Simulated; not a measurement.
A set of 12 reactions (isomerisation), with CCSD(T)/CBS values in kJ/mol:

| reaction | ΔE |
| --- | --- |
| `OC[SiH2]F` → `C[SiH](O)F` | -237.5 |
| `O[SiH](O)C[SiH2]Cl` → `O[SiH2]C[SiH](O)Cl` | 3.6 |
| `CO/C(S)=C/N` → `CC1(O)NCS1` | -53.9 |
| `C=CCSCC` → `CC1CCSC1` | -83.8 |
| `FC(F)CBr` → `FCC(F)Br` | 36.2 |
| `BC[SiH](C)Cl` → `BCC[SiH2]Cl` | 80.2 |
| `O[SiH2]BO[SiH3]` → `BO[SiH](O)[SiH3]` | -48.1 |
| `C=CC(=O)OC` → `C#COC(C)O` | 189.9 |
| `NC1C=C1` → `C=C=CN` | -82.7 |
| `BOC(C)C` → `BC(O)CC` | 160.3 |
| `BN=CO` → `B1NCO1` | -85.0 |
| `C[SiH](N)[AlH][Cl]` → `[NH2][AlH][CH]([SiH3])Cl` | 175.7 |

Program: an electronic-structure code. Geometries: PBE0-D4/def2-TZVP. ΔE: electronic, gas phase. CBS: MP2 limit from def2 TZ/QZ plus the TZ coupled-cluster correction, frozen cores. Functionals use def2-TZVPP. B3LYP here is the variant with VWN-RPA as its local correlation; programs differ in this. For Br outer-core shells are correlated without core-valence functions, which leaves a few kJ/mol of doubt a bond. Scalar relativity is left out up to krypton. Each species was taken in one conformer, which may not be the lowest. Close contacts that the SMILES don't draw, and that count in the energies: O···B 1.67 Å in `BC(O)CC`.

Task: Give the mean, mean absolute and largest difference (level minus CCSD(T)/CBS, kJ/mol) for: r2SCAN-D4, PBE0-D4, B3LYP-D4, ωB97M-V, B2PLYP, PBE, PBE0, HF/def2-TZVPP, MP2/def2-TZVPP, SCS-MP2/def2-TZVPP, CCSD/def2-TZVPP, MP2/def2-QZVPP, SCS-MP2/def2-QZVPP, CCSD/CBS(def2). (Best estimate.)

Result: Computed: 
```tsv
level	mean	mean absolute	largest
r2SCAN-D4	2.9	6.1	15.5
PBE0-D4	1.1	5.1	-10.8
B3LYP-D4	5.5	9.8	25.7
ωB97M-V	0.1	2.3	-4.4
B2PLYP	3.8	6.0	17.2
PBE	4.0	8.5	20.7
PBE0	1.7	5.0	11.5
HF/def2-TZVPP	7.9	11.8	32.0
MP2/def2-TZVPP	-1.6	4.4	-11.2
SCS-MP2/def2-TZVPP	0.3	2.1	4.4
CCSD/def2-TZVPP	0.7	1.9	3.5
MP2/def2-QZVPP	-1.9	4.8	11.5
SCS-MP2/def2-QZVPP	0.0	2.3	5.7
CCSD/CBS(def2)	0.2	1.6	3.9
```

The largest T1 diagnostic in the set is 0.015, for `BN=CO` (customary mark 0.02).

CCSD(T)/CBS is a level of theory with its own doubt, and the functionals carry their triple-zeta basis error, so these figures describe this set and don't rank the functionals.

Wall-clock times of runs on species here (8 to 16 atoms): PBE0-D4/def2-TZVPP single point (24 runs), 1.6 to 8 s each on 2 to 4 threads, plus one NVIDIA H100 GPU for 6 of the runs; B97M-V/def2-TZVPP single point (12 runs), 3.3 to 30 s each on 2 to 4 threads, plus one NVIDIA H100 GPU for 2 of the runs; MP2/def2-QZVPP single point (24 runs), 3.5 to 50 s each on 2 to 4 threads, plus one NVIDIA H100 GPU for 6 of the runs; PBE0-D4/def2-TZVP vibrational analysis (12 runs), 62 s to 8.7 min each on 2 to 4 threads, plus one NVIDIA H100 GPU for 2 of the runs. They ran on various AMD EPYC and Arm Neoverse processors (where recorded). Some hosts and some GPUs were shared, and the program was a development build.
